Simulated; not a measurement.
The numbers below are computed, except where a source is named.
Q: All-electron atom: Db93+ in [Ne] 3s2. Level of theory: scalar-relativistic Kohn-Sham, LDA (Slater exchange, Perdew-Wang correlation), spin-polarised, spherical densities, finite nucleus; Fermi nuclear charge, rms radius 5.96 fm (estimated from 0.836 A^(1/3) + 0.57 fm) (a radial shooting solver on a logarithmic mesh with Libxc functionals). Some entries of the table are withheld. Estimate them.

orbital  occ.  eigenvalue (hartree)  r(max) (bohr)
1s          2             -6312.590       0.006218
2s          2             -1530.963            (1)
2p          6                   (2)        0.03446
3s          2                   (3)         0.1067
3p          0                   (4)            (5)
4s          0             -328.9295         0.2140

A: 
(1) 2s r(max) (bohr): 0.03861
(2) 2p eigenvalue (hartree): -1278.523
(3) 3s eigenvalue (hartree): -619.6511
(4) 3p eigenvalue (hartree): -547.3901
(5) 3p r(max) (bohr): 0.1110

Cost: the run behind this took 0.11 s (wall time) on one thread (processor not recorded).
